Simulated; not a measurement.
Program: an electronic-structure code. Geometries: PBE0-D4/def2-TZVP. ΔE: electronic, gas phase. CBS: MP2 limit from def2 TZ/QZ plus the TZ coupled-cluster correction, frozen cores. This one scheme is used for every species. Functionals use def2-TZVPP. One conformer a species, not always the lowest.

Consider the substitution at a C–B bond: `CBCO` + `NBO` → `OBNCO` + `BC`.

```json
{"level": "PBE-D4", "ΔE (kJ/mol)": "54.0", "difference from CCSD(T)/CBS": "4.2"}
{"level": "r2SCAN-D4", "ΔE (kJ/mol)": "54.1", "difference from CCSD(T)/CBS": "4.3"}
{"level": "ωB97X-V", "ΔE (kJ/mol)": "47.9", "difference from CCSD(T)/CBS": "-1.9"}
{"level": "ωB97M-V", "ΔE (kJ/mol)": "51.8", "difference from CCSD(T)/CBS": "2.0"}
{"level": "B2PLYP", "ΔE (kJ/mol)": "48.7", "difference from CCSD(T)/CBS": "-1.1"}
{"level": "PBE", "ΔE (kJ/mol)": "54.5", "difference from CCSD(T)/CBS": "4.7"}
{"level": "PBE0", "ΔE (kJ/mol)": "53.2", "difference from CCSD(T)/CBS": "3.4"}
{"level": "HF/def2-TZVPP", "ΔE (kJ/mol)": "40.4", "difference from CCSD(T)/CBS": "-9.4"}
{"level": "SCS-MP2/def2-TZVPP", "ΔE (kJ/mol)": "43.4", "difference from CCSD(T)/CBS": "-6.4"}
{"level": "CCSD/def2-TZVPP", "ΔE (kJ/mol)": "46.0", "difference from CCSD(T)/CBS": "-3.8"}
{"level": "CCSD(T)/def2-TZVPP", "ΔE (kJ/mol)": "45.6", "difference from CCSD(T)/CBS": "-4.2"}
{"level": "HF/def2-QZVPP", "ΔE (kJ/mol)": "41.0", "difference from CCSD(T)/CBS": "-8.8"}
{"level": "MP2/def2-QZVPP", "ΔE (kJ/mol)": "49.5", "difference from CCSD(T)/CBS": "-0.3"}
{"level": "HF/CBS(def2)", "ΔE (kJ/mol)": "41.1", "difference from CCSD(T)/CBS": "-8.7"}
{"level": "MP2/CBS(def2)", "ΔE (kJ/mol)": "51.1", "difference from CCSD(T)/CBS": "1.3"}
{"level": "CCSD/CBS(def2)", "ΔE (kJ/mol)": "50.2", "difference from CCSD(T)/CBS": "0.4"}
{"level": "CCSD(T)/CBS", "ΔE (kJ/mol)": "49.8", "difference from CCSD(T)/CBS": "0"}
```

Largest T1 diagnostic among the species: 0.012.

In def2-TZVPP, CCSD(T) changes the Hartree–Fock value by +5.2 kJ/mol (the triples alone add −0.4 kJ/mol) and MP2 changes it by +6.5 kJ/mol.

CCSD(T)/CBS has its own doubt, a few kJ/mol and more with outer-core shells, so smaller differences from it don't rank the levels.

Wall-clock times of runs on species here (7 to 11 atoms): PBE-D4/def2-TZVPP single point (4 runs), 1.5 to 2.8 s each on 2 threads; r2SCAN-D4/def2-TZVPP single point (4 runs), 1.9 to 5.5 s each on 2 threads; wB97X-V/def2-TZVPP single point (4 runs), 3.7 to 8.5 s each on 2 threads; wB97M-V/def2-TZVPP single point (4 runs), 3.8 to 12 s each on 2 threads; PBE0-D4/def2-TZVP relaxation (4 runs), 12 to 55 s each on 2 threads, plus one NVIDIA H100 GPU for one of the runs; PBE0-D4/def2-TZVP vibrational analysis (3 runs), 38 s to 2 min each on 2 threads. They ran on AMD EPYC 7R13 or Arm Neoverse V2 (where recorded). Some hosts and some GPUs were shared, and the program was a development build.
